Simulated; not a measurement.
Extrapolating along a basis family

System: H2F3NSi (SMILES N[Si](F)(F)F), singlet, geometry from GFN2-xTB. Level: MP2/cc-pV(D+d)Z. Sums are taken with unrounded values, so a last digit can differ.

Here is a job for the program.
Input:
```yaml
crystal:
  periodic: [false, false, false]
  atoms:
    - {symbol: N, position_ang: [1.66766626, -0.28386510, -0.12733034]}
    - {symbol: Si, position_ang: [0.00750385, -0.00249434, 0.00508937]}
    - {symbol: F, position_ang: [-0.79420077, -0.98629198, -0.93716041]}
    - {symbol: F, position_ang: [-0.33292712, 1.48532609, -0.40590924]}
    - {symbol: F, position_ang: [-0.66920269, -0.18262837, 1.43072275]}
    - {symbol: H, position_ang: [2.04446168, -1.21479052, -0.15678064]}
    - {symbol: H, position_ang: [2.34379576, 0.38911535, 0.18796391]}
basis:
  gaussian:
    orbitals: cc-pV_D+d_Z.json
magnetization: {spin_polarized: false}
correlation: {method: mp2}
```
The basis file holds cc-pV(D+d)Z in the JSON format of the Basis Set Exchange.

The same job in three bases:

```tsv
basis	X	SCF energy (Eh)	MP2 correlation (Eh)
cc-pV(D+d)Z	2	-643.116746	-0.819804
cc-pV(T+d)Z	3	-643.285890	-1.077444
cc-pV(Q+d)Z	4	-643.324246	-1.173659
```

Q: Estimate the basis-set limit of both parts.

A: For E(X) = E∞ + A exp(-bX) three points give E∞ = E3 - (E3 - E2)²/(E1 + E3 - 2 E2) = -643.324246 - (-0.038355)²/(0.130790) = -643.33549 Eh, so the largest basis still lies 11.2 mEh above this estimate. The second step gains 0.23 of the first. Correlation goes as X⁻³: E∞ = (Y³E_Y - X³E_X)/(Y³ - X³) gives -1.18592 Eh from X = 2, 3 and -1.24387 Eh from X = 3, 4. Against the latter the three bases hold 66, 87, 94 % of the correlation energy: it converges far more slowly than the SCF part. The exponential form is used since the steps shrink steadily here. These limits are estimates from the fitted forms, not computed values.
